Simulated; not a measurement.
Al+, configuration [He] 2s1.75 2p6 3s2 3d0.25 (fractional occupations, a model configuration).

Method: scalar-relativistic Kohn-Sham, PBEsol, spin-polarised, spherical densities, point nucleus; open shells are filled with parallel spins first; computed with a radial shooting solver on a logarithmic mesh with Libxc functionals.

Energy parts (eV):
part                      energy
total                  -6555.952
kinetic                 6566.854
electron-nucleus      -15553.929
Hartree                 2907.598
exchange-correlation    -476.475

Orbitals (lengths in bohr, moments of r in powers of bohr; <r^-3> diverges for s and p1/2; r(max) is where P^2 peaks):
orbital,occ.,eigenvalue (eV),r(max),<r^2>,<r^-3>,<r>
1s up,1,-1523.703,0.07845,0.01951,-,0.1203
1s down,1,-1523.303,0.07846,0.01951,-,0.1203
2s up,1,-121.8740,0.4955,0.4633,-,0.6220
2s down,0.75,-121.1520,0.4957,0.4646,-,0.6228
2p up,3,-83.6442,0.4262,0.4492,36.45,0.5954
2p down,3,-82.9880,0.4261,0.4510,36.41,0.5964
3s up,1,-16.2955,1.956,6.086,-,2.299
3s down,1,-16.1110,1.953,6.050,-,2.292
3d up,0.25,-3.7605,3.607,26.11,0.04728,4.659

The highest occupied level is 3d up at -3.760 eV. Summed over all electrons, <r^2> = 22.21 bohr^2, which gives a Langevin (diamagnetic) susceptibility term of -17.6 x 10^-6 cm^3/mol. The density falls to 0.001 e/bohr^3 at r = 3.96 bohr.

The calculation behind this needed 0.12 s on one thread (processor not recorded).
